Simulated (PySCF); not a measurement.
In(H)(Cl)2(NH3) (Cl₂H₄InN), SMILES N.[Cl][InH][Cl] (of its parts, which are bonded in the computed structure), neutral, multiplicity 1.

The structure is a stationary point at B3LYP-D3(BJ)/def2-SVP. The structure was generated by enumeration; whether it is a known compound was not checked. The def2 effective core potentials stand for the cores of In; spin–orbit coupling is left out.

Method: IEF-PCM-B3LYP/def2-SVP (PySCF 2.14.0).

The values are the electrostatic part of the solvation free energy, E(continuum) − E(gas) at the gas-phase geometry, in a cavity of scaled van der Waals radii (PySCF's table); cavitation and dispersion terms are not included. A continuum can't describe solvent molecules that bind to the metal. In vacuum the orbital gap is 6.74 eV. The dipole moment in vacuum is 5.80 D.

```csv
solvent,ε,ΔG(elec) (kcal/mol),dipole (D),gap (eV)
water,78.36,-13.7,7.15,6.98
cyclohexanone,15.62,[?],[?],[?]
1-octanol,9.86,-12.0,6.97,6.96
```

Problem. Some entries are withheld; supply them. (Estimate from the structure and the level; the computed values follow.)

Solution. 
- cyclohexanone, ΔG(elec) (kcal/mol): -12.7
- cyclohexanone, dipole (D): 7.04
- cyclohexanone, gap (eV): 6.97
